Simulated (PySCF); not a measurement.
## Dipole moment and polarisability of `Fc1ccccc1Cl`

Species: C6H4ClF.
Geometry (GFN2-xTB, Å), atoms numbered from 1 in this order:
```
atom  x, y, z in Å
F1     1.1593   -2.3938    0.1980
C2     0.5581   -1.1959    0.0970
C3    -0.8225   -1.1413    0.0433
C4    -1.4489    0.0881   -0.0610
C5    -0.6944    1.2482   -0.1109
C6     0.6874    1.1889   -0.0562
C7     1.3258   -0.0377    0.0491
Cl8    3.0483   -0.1294    0.1202
H9    -1.3840   -2.0611    0.0842
H10   -2.5256    0.1373   -0.1030
H11   -1.1821    2.2069   -0.1928
H12    1.2798    2.0891   -0.0941
```

Level: CAM-B3LYP/def2-SVPD (PySCF), static field, nuclei fixed, core orbitals frozen in the response. The polarisability tensor in these axes (au):

```
x   107.27  -1.55   2.23
y    -1.55  86.43  -2.50
z     2.23  -2.50  49.80
```

Q: What are the eigenvalues, a third of the trace, and Δα (Δα² = ½Σ(αi − αj)² over the three pairs)?

A: Principal values 49.55, 86.46 and 107.48 au; mean 81.16 au = 12.03 Å³ = 13.38 × 10⁻⁴⁰ C²·m²/J; Δα = 50.80 au (63 % of the mean).

Q: What is the dipole moment, and where does it point?

A: (-2.31, 1.47, -0.18) D, 2.75 D in size, pointing from the negative to the positive side. Measured along this direction, the outermost atoms are Cl8 at the negative end and H10 and H11 at the positive end.

Q: What are the principal values of the traceless quadrupole moment, Θ = ½Σq(3rr − r²1), about the centre of nuclear charge?

A: -5.14, 0.38, 4.76 D·Å. The values depend on the origin, since the dipole doesn't vanish. The electronic extent ⟨r²⟩ about the same centre is 1052 bohr², a root-mean-square distance of 2.11 Å for the 66 electrons.

Q: What depolarisation ratio follows for Rayleigh scattering of linearly polarised light, taking the static tensor?

A: ρ = 3Δα²/(45ᾱ² + 4Δα²) = 7741.9/(296438 + 10322.5) = 0.0252.

Q: Find the Langevin capture rate constant for NH4+ (18.034 u) meeting this molecule (129.999 u), k = 2.342 × 10⁻⁹ cm³/s × √(α in Å³ / reduced mass in u).

A: The reduced mass is 15.84 u, so k = 2.04 × 10⁻⁹ cm³/s. The formula leaves out the permanent dipole, which adds to the capture rate.

Geometry: GFN2-xTB; no solvent, vibrations or thermal averaging.

The run behind these numbers computed excited states as well. Time: 43 s. Hardware: an Arm Neoverse V1 with one thread (shared host).
